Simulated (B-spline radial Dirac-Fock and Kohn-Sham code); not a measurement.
**Magnetic form factor of the 5f shell of Md**

System: neutral mendelevium in the configuration 1s2 2s2 2p6 3s2 3p6 3d10 4s2 4p6 4d10 4f14 5s2 5p6 5d10 5f12 6s2 6p6 6d1 7s2 (an excited configuration).

These are calculated numbers from a radial B-spline solver; the model is Dirac-Fock orbitals of the configuration average with a finite nucleus. ⟨j_K⟩ is the integral of the 5f radial density with the spherical Bessel function j_K(4πsr), s = sin θ/λ.

```
s (Å⁻¹)     ⟨j0⟩     ⟨j2⟩    ⟨j4⟩    ⟨j6⟩
      0   1.0000   0.0000  0.0000  0.0000
   0.05   0.9766   0.0093  0.0000  0.0000
    0.1   0.9102   0.0350  0.0006  0.0000
   0.15   0.8113   0.0714  0.0029  0.0001
    0.2   0.6933   0.1114  0.0078  0.0005
   0.25   0.5689   0.1489  0.0157  0.0014
    0.3   0.4485   0.1794  0.0263  0.0031
   0.35   0.3391   0.2006  0.0389  0.0058
    0.4   0.2446   0.2122  0.0523  0.0095
   0.45   0.1666   0.2146  0.0657  0.0143
    0.5   0.1048   0.2092  0.0780  0.0198
    0.6   0.0240   0.1819  0.0971  0.0321
    0.7  -0.0130   0.1433  0.1070  0.0443
    0.8  -0.0223   0.1032  0.1079  0.0548
    0.9  -0.0168   0.0676  0.1015  0.0623
      1  -0.0054   0.0394  0.0902  0.0665
    1.1   0.0066   0.0191  0.0762  0.0675
    1.2   0.0166   0.0060  0.0614  0.0656
    1.4   0.0270  -0.0042  0.0346  0.0557
    1.6   0.0267  -0.0024  0.0154  0.0421
```

Radial moments of the shell: ⟨r²⟩ = 1.291, ⟨r⁴⟩ = 3.476, ⟨r⁶⟩ = 19.16 in powers of bohr.
